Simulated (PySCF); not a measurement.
Ga(NHMe2)F3, C2H7F3GaN.
SMILES: `C[NH](C)->[Ga]([F])([F])[F]`

The closed-shell ground state was solved at several levels (PySCF, density fitting, gas phase). Geometry: PBE0-D3(BJ)/def2-SVP; no solvent, vibrations or thermal averaging. The calculation is non-relativistic and has no spin–orbit coupling, an omission that weighs most on gallium.

```csv
level,basis functions,total energy (Eh),HOMO (eV),LUMO (eV),gap (eV),dipole (D)
PBE/pcSseg-1 (pcSseg-2 on Ga),200,-2358.9997,-7.97,-1.16,6.81,6.46
PBE0/def2-SVPD,223,-2358.4863,-9.72,-0.58,9.14,6.60
B3LYP/pcSseg-1 (pcSseg-2 on Ga),200,-2359.8074,-9.38,-0.54,8.84,6.57
PBE0/pcSseg-1 (pcSseg-2 on Ga),200,-2359.0437,-9.64,-0.18,9.46,6.59
```

(1) Estimate the row for PBE/pcJ-1 (pcSseg-1 on Ga), a basis of 273 functions; the other rows only guide the guess.

(2) In the pcSseg-1 (pcSseg-2 on Ga) basis, how does the gap go with the fixed share of exact exchange?

(3) How far do the dipole and the HOMO energy spread over the levels?

Results:

(1) Total energy -2358.7969 Eh, HOMO -7.93 eV, LUMO -1.11 eV, gap 6.82 eV, dipole 6.37 D.

(2) PBE (0 %) 6.81 eV; B3LYP (20 %) 8.84 eV; PBE0 (25 %) 9.46 eV. Each rise in the share widens the gap here.

(3) The dipole runs from 6.37 to 6.60 D (mean 6.52 D) and the HOMO from -9.72 to -7.93 eV.

Wall times with 14 atoms in the input: B3LYP/pcSseg-1 Ga:pcSseg-2 NMR shielding, 26 s; PBE0/pcSseg-1 Ga:pcSseg-2 NMR shielding, 36 s; PBE/pcSseg-1 Ga:pcSseg-2 NMR shielding, 37 s; PBE/pcJ-1 Ga:pcSseg-1 indirect spin-spin coupling, 56 s; TDDFT PBE0/def2-SVPD, 70 s. They ran on one thread of Arm Neoverse V1. This isn't a like-for-like benchmark. The hosts were shared, so the times are rough.
